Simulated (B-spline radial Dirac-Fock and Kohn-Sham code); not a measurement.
Db 5s: cross section and angular parameters

System: the free dubnium atom, 1s2 2s2 2p6 3s2 3p6 3d10 4s2 4p6 4d10 4f14 5s2 5p6 5d10 5f14 6s2 6p6 6d3 7s2 (predicted ground configuration); threshold 562.3 eV (orbital energy of the model). Level of theory: Dirac-Hartree-Slater photoionisation with a Latter tail; cross sections with all multipoles, angular parameters from the dipole term and its interference with E2; a radial finite-basis atomic code.

For linearly polarised light dσ/dΩ = σ/(4π) [1 + β P₂(cos θ) + (δ + γ cos²θ) sin θ cos φ], with θ from the polarisation vector and φ the angle between the beam and the projection of the electron momentum on the plane normal to the polarisation.

```csv
hν (eV),σ (kb),β,γ
677,30.4,-0.143,0.046
717,28.3,-0.035,0.103
735,27.4,0.011,0.129
740,27.2,0.023,0.137
800,24.7,0.158,0.221
1000,18.8,0.483,0.440
1120,16.4,0.621,0.536
1253.6,14.2,0.741,0.621
1980,7.88,1.115,0.848
2020,7.66,1.128,0.855
2990,4.24,1.304,0.889
3010,4.19,1.306,0.888
5340,1.73,1.490,0.706
6000,?,?,?
6070,1.40,1.519,0.630
8047.8,0.870,1.575,0.431
```

**Question.** Give the values at 6000 eV.

**Answer.** σ = 1.43 kb, β = 1.517, γ = 0.638.

Values without a named source are computed, but for edge energies of neutral atoms, which are taken from tables.
